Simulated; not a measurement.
trans-[CoCl2(en)2]+ (C₄H₁₆Cl₂CoN₄⁺). The state is a triplet with charge 1. Geometry r2SCAN-D4/def2-SVP; atoms count from 1.

Cartesian coordinates in Å:
```
Co 0.010 -0.003 -0.010
Cl 1.603 -0.492 -1.497
Cl -1.587 0.487 1.483
N -0.217 2.000 -0.874
C 0.450 2.901 0.083
C 1.714 2.218 0.567
N 1.351 0.896 1.131
H 0.266 2.011 -1.777
H -1.182 2.298 -1.032
H 0.688 3.886 -0.352
H -0.242 3.061 0.926
H 2.402 2.034 -0.273
H 2.238 2.835 1.315
H 0.921 1.002 2.057
H 2.187 0.311 1.226
N 0.203 -1.996 0.888
C -0.976 -2.739 0.409
C -1.201 -2.375 -1.046
N -1.330 -0.902 -1.150
H 1.066 -2.419 0.534
H 0.243 -2.010 1.909
H -0.865 -3.832 0.518
H -1.838 -2.423 1.017
H -0.334 -2.668 -1.658
H -2.095 -2.879 -1.449
H -2.251 -0.594 -0.815
H -1.224 -0.607 -2.125
```

Single mean-field runs in def2-TZVP are fitted with def2-universal-jkfit. The name describes the singlet; other states may take another shape. At PBE0-D4/def2-TZVP a singlet of charge 1 lies 0.76 eV below the triplet, each at its own geometry.

Problem. Estimate the Mulliken populations from the PBE0/def2-TZVP orbitals of the program.

Solution. 
```
atom  charge (e)  spin (α − β)  d electrons
 Co1        0.09          1.85         7.53
 Cl2       -0.35          0.04            –
 Cl3       -0.36          0.05            –
  N4       -0.39          0.09            –
  C5       -0.20          0.00            –
  C6       -0.20          0.00            –
  N7       -0.22         -0.06            –
  H8        0.27          0.00            –
  H9        0.27          0.00            –
 H10        0.17          0.00            –
 H11        0.18          0.00            –
 H12        0.18          0.00            –
 H13        0.18          0.00            –
 H14        0.28          0.00            –
 H15        0.29          0.00            –
 N16       -0.39          0.09            –
 C17       -0.20          0.00            –
 C18       -0.20          0.00            –
 N19       -0.22         -0.06            –
 H20        0.27          0.00            –
 H21        0.27          0.00            –
 H22        0.17          0.00            –
 H23        0.18          0.00            –
 H24        0.18          0.00            –
 H25        0.18          0.00            –
 H26        0.28          0.00            –
 H27        0.29          0.00            –
```
Mulliken values depend strongly on the basis.

Problem. Where does the spin sit?

Solution. Summed by element: Co 1.85, Cl 0.09, N 0.06, C 0.00, H 0.00, of 2 unpaired in all. Largest on single atoms: Co1 1.85, N4 0.09, N16 0.09.

Problem. And the Mayer bond orders between heavy atoms (over 0.3)?

Solution. Co1–Cl2 0.95 (2.23 Å); Co1–Cl3 0.93 (2.24 Å); Co1–N4 0.45 (2.19 Å); Co1–N7 0.60 (1.98 Å); Co1–N16 0.45 (2.19 Å); Co1–N19 0.60 (1.98 Å); N4–C5 0.96 (1.47 Å); C5–C6 1.02 (1.52 Å); C6–N7 0.94 (1.48 Å); N16–C17 0.96 (1.47 Å); C17–C18 1.02 (1.52 Å); C18–N19 0.94 (1.48 Å).
